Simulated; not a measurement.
Family: mixed sandwiches, spin qubits among them. Isolated molecules, 0 K electronic values unless said otherwise. Each species was relaxed from one start; no search for lower structures was made at this level. Multiplicities of some members were assumed. In the def2 sets, heavy atoms carry core potentials.

Computed with r2SCAN-D4/def2-TZVP // r2SCAN-D4/def2-SVP.

```tsv
species	charge on the central atom (Mulliken) (e)	HOMO (eV)	HOMO–LUMO gap (eV)	mean distance from the central atom to its bonded neighbours (Å)	coordination number
CpTi(C7H7) (troticene)	0.77	-4.49	1.93	2.249	12
CpCr(C7H7)	0.41	-3.31	[?]	2.156	12
CpCo(C4H4)	0.46	[?]	3.50	2.005	9
CpSc(cot)	[?]	-5.08	[?]	2.402	13
[CpFe(C6H6)]+	0.20	-10.11	3.59	2.067	[?]
CpFe(C6H6)	0.43	–	–	[?]	[?]
```

Q: Some entries are withheld; supply them.

A: 
- CpCr(C7H7), HOMO–LUMO gap (eV): 2.09
- CpCo(C4H4), HOMO (eV): -4.77
- CpSc(cot), charge on the central atom (Mulliken) (e): 0.83
- CpSc(cot), HOMO–LUMO gap (eV): 3.51
- [CpFe(C6H6)]+, coordination number: 11
- CpFe(C6H6), mean distance from the central atom to its bonded neighbours (Å): 2.128
- CpFe(C6H6), coordination number: 11
